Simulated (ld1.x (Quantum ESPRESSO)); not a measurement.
**How hard is this cerium (Ce) TM potential?**

ld1.x (Quantum ESPRESSO) 7.5 input, shortened:

```
&input
   title='Ce', zed=58., rel=1, dft='PBESOL', iswitch=3,
   config='[Xe] 4f0 5d2 6s2 6p0'
 /
 &inputp
   pseudotype=2, tm=.true., lloc=3,
   nlcc=.true., new_core_ps=.true.
 /
4
5S  1  0   2.00   0.00  2.55  2.55  0.0
5P  2  1   6.00   0.00  2.25  2.25  0.0
5D  3  2   2.00   0.00  1.95  1.95  0.0
4F  4  3   0.00   0.00  1.80  1.80  0.0
 &test
   configts(1)='4f0 5s2 5p6 5d2 6s2 6p0'
 /
```

Occupied shells without a wave of their own: 6s. They enter only through the test configuration that unscreens the potential, and ld1.x also counts them in the model core charge.

The pseudo-atom Hamiltonian at the reference potential is diagonalised in spherical Bessel functions j_l(qr) that vanish at 20 bohr, with q² up to the cutoff. All-electron valence levels (Ry): 5s -3.2274, 6s -0.2954, 5p -1.8951, 6p -0.1011, 5d -0.3001, 4f -0.8429.

How do the lowest levels (Ry) of each channel move with the cutoff, and are there ghosts?

```csv
cutoff (Ry),s #1,s #2,s #3,s #4,p #1,p #2,p #3,d #1,d #2,f #1,f #2,Σ f·Δε (mRy)
8,-3.2111,-0.3429,-0.0040,0.1073,-1.8702,-0.0980,0.0470,-0.2693,0.0463,0.0960,0.2029,314.3
12,-3.2217,-0.3878,-0.0196,0.0848,-1.8836,-0.1004,0.0463,-0.2974,0.0449,0.0960,0.2026,246.2
21,-5.9425,-3.2242,-0.2985,0.0042,-1.8928,-0.1009,0.0462,-0.3000,0.0448,0.0960,0.2023,39.3
30,-11.4642,-3.2272,-0.3022,0.0035,-1.8952,-0.1010,0.0462,-0.3001,0.0448,0.0960,0.2018,11.7
45,-16.7296,-3.2274,-0.3043,0.0031,-2.5244,-1.8951,-0.1003,-0.3001,0.0448,0.0955,0.1912,7.3
55,-17.9782,-3.2274,-0.3056,0.0029,-4.7999,-1.8951,-0.1005,-0.3001,0.0448,-0.1074,0.0967,4.2
80,-18.4915,-3.2274,-0.3074,0.0026,-6.8456,-1.8952,-0.1007,-0.3001,0.0448,-0.7438,0.0962,0.6
100,-18.5100,-3.2274,-0.3077,0.0025,-6.9977,-1.8952,-0.1007,-0.3001,0.0448,-0.8315,0.0962,0.0
400,-18.5147,-3.2274,-0.3077,0.0025,-7.0084,-1.8952,-0.1007,-0.3001,0.0448,-0.8429,0.0962,0.0
```

Result: ghost states, extra bound levels that the all-electron valence spectrum of the same l lacks: s at -251.9 eV, p at -95.4 eV (a true bound ghost makes a file unfit for plane-wave use); 10 mRy is reached at 35 Ry and 1 mRy at 80 Ry.

The cutoffs count occupied waves only; the empty 4f level needs 110 Ry at the loose tolerance. Note: ghost states, extra bound levels that the all-electron valence spectrum of the same l lacks: s at -251.9 eV, p at -95.4 eV. A true bound ghost makes a file unfit for plane-wave use. ld1.x takes every shell without a wave as core, so the model core holds the 6s electrons as well and exchange and correlation see them twice. This cancels in the reference configuration, but the file is broken for other ones, and its errors say nothing about a proper core correction. Its largest configuration-test error is -967 meV.

Time and hardware: the run behind this took 1.8 s (wall time) on one thread (processor not recorded).
